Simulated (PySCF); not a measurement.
Isomers of C3H6OSi. Method used: PBE0-D3(BJ)/def2-SVP geometry optimisation, gas phase (PySCF 2.14.0). One conformer each; no zero-point energy, no entropy. No frequencies were run at this level. Point groups hold within 0.08 Å.

Question: Order them by energy at this level, lowest first, and give relative energies in kJ/mol.
A. `CC1=CO[SiH2]1`
B. `[CH2:1]=[CH:2][C:3](=[O:4])[SiH3:5]` with C1–C2–C3–O4 179°
C. `[SiH3:1][O:2][CH:3]1[CH:4]=[CH:5]1` with Si1–O2–C3–C4 153°
D. `[CH2:1]=[CH:2][SiH2:3][CH:4]=[O:5]` with C1–C2–Si3–C4 113°, C2–Si3–C4–O5 108°

Answer: A (0.0), B (80.8), D (100.2), C (148.1).

As drawn, the lowest has a four-membered ring and an Si–C bond, which the highest lacks; the highest has a three-membered ring, which the lowest lacks.

```
        SMILES      E (Eh)  E rel (kJ/mol)  dipole (D)  point group      A, B, C (MHz)
 CC1=CO[SiH2]1  -482.05096             0.0        1.60            –   8085, 3443, 2525
C=CC(=O)[SiH3]  -482.02018            80.8        2.79      near Cs   5123, 3349, 2074
  C=C[SiH2]C=O  -482.01281           100.2        2.66           C1  10364, 1904, 1776
 [SiH3]OC1C=C1  -481.99456           148.1        1.32           C1  14735, 2194, 2061
```

Question: How do the relative energies change in single points at B97-2/pcSseg-2 (no added dispersion term) on the same geometries?

Answer: 
```tsv
SMILES	PBE0-D3(BJ)/def2-SVP (kJ/mol)	B97-2/pcSseg-2 (kJ/mol)	shift
CC1=CO[SiH2]1	0.0	0.0	0.0
C=CC(=O)[SiH3]	80.8	87.6	+6.8
C=C[SiH2]C=O	100.2	96.0	-4.2
[SiH3]OC1C=C1	148.1	145.3	-2.8
```

Each column counts from its own lowest isomer. The order is unchanged; the largest shift is 6.8 kJ/mol.

Wall-clock times with 11 atoms in the input: PBE0-D3(BJ)/def2-SVP geometry optimisation (4 runs), 22 to 23 s each; B97-2/pcSseg-2 NMR shielding (4 runs), 22 to 32 s each. They ran on one thread of Arm Neoverse V1 or Arm Neoverse V2 (where recorded). This isn't a like-for-like benchmark. Some hosts were shared with other jobs, which can slow a run.
